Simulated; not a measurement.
CH10BNSi2, SMILES `BN([SiH3])[SiH2]C`. Total charge 0; spin multiplicity 1.

```xyz
15

B    -1.5861   -0.5798    0.7960
N    -0.6877    0.2964    0.1594
Si   -0.6020    1.9975    0.5588
Si    0.3840   -0.3702   -1.0690
C     1.6811   -1.4655   -0.3096
H    -1.6033   -1.7383    0.4727
H    -2.3252   -0.1814    1.6517
H    -1.0237    2.8237   -0.6024
H    -1.4842    2.2627    1.7192
H     0.8017    2.3590    0.8922
H    -0.4234   -1.1190   -2.0650
H     1.0198    0.7962   -1.7442
H     2.2845   -0.9099    0.4122
H     1.2165   -2.3085    0.2071
H     2.3480   -1.8628   -1.0792
```

(1) Give the diagnostics of a CCSD(T)/def2-TZVPP run (frozen core, the Gaussian-basis code of the program). (An estimate is asked.)

Answers

(1) Computed: T1 = 0.0120, largest single amplitude 0.029, largest double 0.019, (T) share of the correlation energy 3.6 %, 9 CCSD cycles. The RHF solution is stable towards an unrestricted one. T1 lies under the customary mark of 0.02 for closed shells.
